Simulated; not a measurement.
Starting geometry of a relaxation: AlBr2 (intended: SMILES [Br][Al][Br]), every atom displaced at random, sigma 0.20 A.

```xyz
3

Al    -0.0064    -0.1249    -0.0320
Br    -0.1239     1.8718    -1.3468
Br     0.1303    -1.7469     1.3788
```
Charge 0, spin multiplicity 2.

Level of theory: B3LYP (VWN5)/def2-TZVP, unrestricted.

After 7 energy evaluations the energy has fallen by 17.7 kcal/mol and the intended bonds are there. The end point (C2v): minimum.

Final geometry:
```xyz
3

Al    -0.0815    -0.4608    -0.5990
Br    -0.0711     1.8055    -0.8970
Br     0.1526    -1.3446     1.4960
```

At the end point <S²> = 0.75. Bonds are judged by distance (1.2 times the sum of covalent radii, 1.32 for bridging hydrogen, 1.5 where pieces are held stiffly; atoms across a flat four-ring of two O, N, S or halogen bridges, and doubly bridged s-block atoms, are not joined).
